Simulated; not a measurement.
Values are calculated unless marked as measured or tabulated.
Tm+, configuration [Xe] 4f13 6s1.

Level of theory: scalar-relativistic Kohn-Sham, PBE, spin-polarised, spherical densities, finite nucleus; open shells are filled with parallel spins first (spin-orbit coupling, left out, can overturn this in heavy ions); Fermi nuclear charge, rms radius 5.2256 fm (a radial shooting solver on a logarithmic mesh with Libxc functionals).

Energy parts (hartree):
| part | energy |
|---|---|
| total | -13565.7837 |
| kinetic | 14741.8101 |
| electron-nucleus | -33323.9120 |
| Hartree | 5301.3062 |
| exchange-correlation | -284.9881 |

Orbitals (lengths in bohr, moments of r in powers of bohr; <r^-3> diverges for s and p1/2; r(max) is where P^2 peaks):
[
 {"orbital": "1s up", "occ.": "1", "eigenvalue (hartree)": "-2178.574", "<r^-3>": "-", "r(max)": "0.01261", "<r^2>": "0.0005486"},
 {"orbital": "1s down", "occ.": "1", "eigenvalue (hartree)": "-2178.574", "<r^-3>": "-", "r(max)": "0.01261", "<r^2>": "0.0005486"},
 {"orbital": "2s up", "occ.": "1", "eigenvalue (hartree)": "-367.7772", "<r^-3>": "-", "r(max)": "0.07189", "<r^2>": "0.008516"},
 {"orbital": "2s down", "occ.": "1", "eigenvalue (hartree)": "-367.7766", "<r^-3>": "-", "r(max)": "0.07189", "<r^2>": "0.008516"},
 {"orbital": "2p up", "occ.": "3", "eigenvalue (hartree)": "-324.7960", "<r^-3>": "15130", "r(max)": "0.05854", "<r^2>": "0.006945"},
 {"orbital": "2p down", "occ.": "3", "eigenvalue (hartree)": "-324.7955", "<r^-3>": "15130", "r(max)": "0.05854", "<r^2>": "0.006945"},
 {"orbital": "3s up", "occ.": "1", "eigenvalue (hartree)": "-82.85096", "<r^-3>": "-", "r(max)": "0.2033", "<r^2>": "0.05581"},
 {"orbital": "3s down", "occ.": "1", "eigenvalue (hartree)": "-82.83493", "<r^-3>": "-", "r(max)": "0.2032", "<r^2>": "0.05580"},
 {"orbital": "3p up", "occ.": "3", "eigenvalue (hartree)": "-69.83115", "<r^-3>": "3280", "r(max)": "0.2002", "<r^2>": "0.05626"},
 {"orbital": "3p down", "occ.": "3", "eigenvalue (hartree)": "-69.81512", "<r^-3>": "3281", "r(max)": "0.2002", "<r^2>": "0.05624"},
 {"orbital": "3d up", "occ.": "5", "eigenvalue (hartree)": "-53.74445", "<r^-3>": "433.2", "r(max)": "0.1633", "<r^2>": "0.04687"},
 {"orbital": "3d down", "occ.": "5", "eigenvalue (hartree)": "-53.73220", "<r^-3>": "433.3", "r(max)": "0.1633", "<r^2>": "0.04685"},
 {"orbital": "4s up", "occ.": "1", "eigenvalue (hartree)": "-16.52876", "<r^-3>": "-", "r(max)": "0.4643", "<r^2>": "0.2799"},
 {"orbital": "4s down", "occ.": "1", "eigenvalue (hartree)": "-16.49564", "<r^-3>": "-", "r(max)": "0.4643", "<r^2>": "0.2799"},
 {"orbital": "4p up", "occ.": "3", "eigenvalue (hartree)": "-12.24992", "<r^-3>": "741.8", "r(max)": "0.4857", "<r^2>": "0.3178"},
 {"orbital": "4p down", "occ.": "3", "eigenvalue (hartree)": "-12.21729", "<r^-3>": "741.5", "r(max)": "0.4856", "<r^2>": "0.3179"},
 {"orbital": "4d up", "occ.": "5", "eigenvalue (hartree)": "-6.56481", "<r^-3>": "82.36", "r(max)": "0.5012", "<r^2>": "0.3795"},
 {"orbital": "4d down", "occ.": "5", "eigenvalue (hartree)": "-6.53260", "<r^-3>": "82.30", "r(max)": "0.5012", "<r^2>": "0.3797"},
 {"orbital": "4f up", "occ.": "7", "eigenvalue (hartree)": "-0.37115", "<r^-3>": "11.45", "r(max)": "0.4958", "<r^2>": "0.8978"},
 {"orbital": "4f down", "occ.": "6", "eigenvalue (hartree)": "-0.34178", "<r^-3>": "11.39", "r(max)": "0.4962", "<r^2>": "0.9059"},
 {"orbital": "5s up", "occ.": "1", "eigenvalue (hartree)": "-2.21559", "<r^-3>": "-", "r(max)": "1.091", "<r^2>": "1.705"},
 {"orbital": "5s down", "occ.": "1", "eigenvalue (hartree)": "-2.19762", "<r^-3>": "-", "r(max)": "1.092", "<r^2>": "1.708"},
 {"orbital": "5p up", "occ.": "3", "eigenvalue (hartree)": "-1.24196", "<r^-3>": "89.95", "r(max)": "1.253", "<r^2>": "2.470"},
 {"orbital": "5p down", "occ.": "3", "eigenvalue (hartree)": "-1.22585", "<r^-3>": "89.75", "r(max)": "1.255", "<r^2>": "2.463"},
 {"orbital": "5d up", "occ.": "0", "eigenvalue (hartree)": "-0.25161", "<r^-3>": "2.750", "r(max)": "1.989", "<r^2>": "9.638"},
 {"orbital": "5d down", "occ.": "0", "eigenvalue (hartree)": "-0.22567", "<r^-3>": "2.960", "r(max)": "1.944", "<r^2>": "8.915"},
 {"orbital": "6s up", "occ.": "1", "eigenvalue (hartree)": "-0.34997", "<r^-3>": "-", "r(max)": "3.108", "<r^2>": "14.30"},
 {"orbital": "6s down", "occ.": "0", "eigenvalue (hartree)": "-0.31574", "<r^-3>": "-", "r(max)": "3.079", "<r^2>": "13.86"},
 {"orbital": "6p up", "occ.": "0", "eigenvalue (hartree)": "-0.21291", "<r^-3>": "7.288", "r(max)": "4.021", "<r^2>": "24.44"}
]

The highest occupied level is 4f down at -9.300 eV. The spin density at the nucleus is 44.83 e/bohr^3 (1s 0.16, 2s -0.19, 3s -3.38, 4s 0.90, 5s 2.26, 6s 45.08). The density falls to 0.001 e/bohr^3 at r = 4.35 bohr. The electron density at the nucleus is 1.002e+06 e/bohr^3 (large components only). For comparison, the ionisation energy in NIST's Atomic Spectra Database is 12.07 eV (semi-empirical). In exact Kohn-Sham theory the highest level is minus the ionisation energy, but local and semilocal functionals leave it too shallow, through self-interaction and a potential that decays too fast; potentials with the right tail come closer.

The calculation behind this took 0.64 s of wall time on one thread (processor not recorded).
